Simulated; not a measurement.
Reactions of CH6F2SiSn, SMILES `C[Si](F)(F)[SnH3]`.

Gas-phase electronic energies from the program, PBE0-D4/def2-TZVP geometries. CCSD(T)/CBS adds triple-zeta CCSD(T) − MP2 to the extrapolated MP2 energy (def2 sets, frozen cores). This one scheme is used for every species. Functionals use def2-TZVPP. Elements past krypton have def2 core potentials. For Ge, I, Sn outer-core shells are correlated without core-valence functions, which leaves a few kJ/mol of doubt a bond. Scalar relativity is left out up to krypton. One conformer a species, not always the lowest.

```tsv
reaction	r2SCAN-D4 (kJ/mol)	HF/CBS(def2) (kJ/mol)	ωB97X-V (kJ/mol)
`C[Si](F)(F)[SnH3]` + `FCF` → `C[Si](F)(F)F` + `F[CH2][SnH3]`	-156	-168	-153
`C[Si](F)(F)[SnH3]` + `CSCF` → `FC[S][SnH3]` + `C[Si](C)(F)F`	-103	-111	-99
`C[Si](F)(F)[SnH3]` + `CCI` → `C[Si](F)(F)I` + `C[CH2][SnH3]`	-87	-91	-86
`C[Si](F)(F)[SnH3]` + `FC[SiH2]F` → `FC[SiH2][SnH3]` + `C[Si](F)(F)F`	-50	-48	-45
`C[Si](F)(F)[SnH3]` + `C=CCl` → `C=[CH][SnH3]` + `C[Si](F)(F)Cl`	-126	-147	-128
`C[Si](F)(F)[SnH3]` + GeH₄ → `C[Si](F)(F)[GeH3]` + `[SnH4]`	6	7	6
`C[Si](F)(F)[SnH3]` + `C[SiH2]N` → `C[SiH2][NH][SnH3]` + `C[SiH](F)F`	13	-6	7
`C[Si](F)(F)[SnH3]` + `OCO` → `OC[O][SnH3]` + `C[SiH](F)F`	7	-13	5
`C[Si](F)(F)[SnH3]` + `C=C[O][AlH2]` → `C[Si](F)(F)[O][AlH2]` + `C=[CH][SnH3]`	-166	-201	-170
`C[Si](F)(F)[SnH3]` + `C[SiH2][GeH2][F]` → `F[Si](F)(F)[SnH3]` + `C[SiH2][GeH2][CH3]`	-74	-75	-71
```

(1) Give the CCSD(T)/CBS values in the same order. (Estimate.)

Largest T1 diagnostic: 0.013, for `OC[O][SnH3]`.

Results:

(1) The program gave: -166, -104, -87, -49, -134, 10, 2, 3, -185, -83 kJ/mol.

Wall times of runs on species here (5 to 14 atoms): PBE0-D4/def2-TZVPP single point (28 runs), 0.45 to 5.5 s each on 2 to 4 threads, plus one NVIDIA H100 GPU for one of the runs; PBE0-D4/def2-TZVP vibrational analysis (19 runs), 7 s to 2.4 min each on 2 to 4 threads. They ran on various AMD EPYC, Arm Neoverse and Intel Xeon processors (where recorded). Some hosts and some GPUs were shared with other jobs. The program was a development build.
